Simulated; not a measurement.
Starting geometry of a relaxation: C3H8Si2, drawn as C1C[Si][SiH2]C1.

```xyz
13

C     -1.0047    -0.4016     0.1967
C     -1.0903     1.1237     0.0337
Si     0.5332     1.8785     0.5629
Si     1.7214     0.0788     0.1648
C      0.2862    -0.9587    -0.4214
H     -1.8840    -0.8770    -0.2883
H     -1.0343    -0.6578     1.2791
H     -1.2681     1.3745    -1.0337
H     -1.9192     1.5347     0.6473
H      2.2814    -0.4586     1.4134
H      2.7156     0.2751    -0.9004
H      0.4350    -2.0182    -0.1253
H      0.2277    -0.8935    -1.5287
```
Charge 0, spin multiplicity 1.

Method: PBE0/def2-TZVP, restricted.

After 10 energy evaluations the energy has fallen by 51.0 kJ/mol and the intended bonds are there. The end point (C1): minimum.

Final geometry:
Distances (Å): C1–C2 1.533, C1–C5 1.530, C1–H6 1.096, C1–H7 1.096, C2–Si3 1.910, C2–H8 1.114, C2–H9 1.094, Si3–Si4 2.391, Si4–C5 1.892, Si4–H10 1.500, Si4–H11 1.491, C5–H12 1.093, C5–H13 1.096; angles (°): C2–C1–C5 111.4, C2–C1–H6 110.5, C2–C1–H7 108.7, C5–C1–H6 110.8, C5–C1–H7 109.4, H6–C1–H7 106.0, C1–C2–Si3 119.8, C1–C2–H8 108.8, C1–C2–H9 112.6, Si3–C2–H8 95.8, Si3–C2–H9 112.8, H8–C2–H9 104.3, C2–Si3–Si4 85.3, Si3–Si4–C5 98.5, Si3–Si4–H10 106.1, Si3–Si4–H11 120.7, C5–Si4–H10 109.1, C5–Si4–H11 114.5, H10–Si4–H11 107.3, C1–C5–Si4 106.0, C1–C5–H12 111.7, C1–C5–H13 110.1, Si4–C5–H12 113.1, Si4–C5–H13 108.9, H12–C5–H13 107.0.

Bonds are judged by distance (1.2 times the sum of covalent radii, 1.32 for bridging hydrogen, 1.5 where pieces are held stiffly; atoms across a flat four-ring of two O, N, S or halogen bridges, and doubly bridged s-block atoms, are not joined).
